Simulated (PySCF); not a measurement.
Static polarisabilities and like-pair C6 coefficients by linear response at wB97X-D/def2-SVPD (PySCF, frozen core in the response, non-relativistic, gas phase), PBE0-D3(BJ)/def2-SVP geometries, one conformer each; atomic units unless stated.

| label | species | α | C6 |
| --- | --- | --- | --- |
| P | `c1cn(c(F)n1)C` | 59.1 | 1546 |
| Q | `Cn1nccc1F` | 59.8 | 1569 |
| R | `CN1C=C(F)C=N1` | 60.0 | 1574 |
| S | `C/N=C\[C@@H](C#N)F` | 59.8 | 1594 |
| T | `Cc1cnc(F)[nH]1` | 59.5 | 1557 |
| U | `C=C(F)C(F)(F)F` | 40.7 | 849.5 |

Problem. Estimate the unlike-pair coefficients by the rule C6(AB) = 2·C6(AA)·C6(BB) / [C6(AA)·αB/αA + C6(BB)·αA/αB], and compare with the geometric mean, for PR, PT, PU, QR, QT, RU, ST and TU.

Solution. 
```tsv
pair	combination rule	geometric mean	ratio
PR	1560	1560	1.000
PT	1552	1552	1.000
PU	1143	1146	0.997
QR	1572	1572	1.000
QT	1563	1563	1.000
RU	1153	1156	0.997
ST	1575	1576	1.000
TU	1147	1150	0.997
```

The rule is exact for one-pole polarisabilities and never exceeds the geometric mean; the two meet where both partners have the same effective excitation energy. These unlike-pair values are estimates, not computed integrals.

Run times: 6 timed runs behind this (TDDFT wB97X-D/def2-SVPD; inputs of 9 to 12 atoms) needed 30 to 67 s of wall time each (median 41 s), on one thread of Arm Neoverse V1 or Intel Xeon Platinum 8488C (where recorded). Some hosts were shared, so the times are rough.
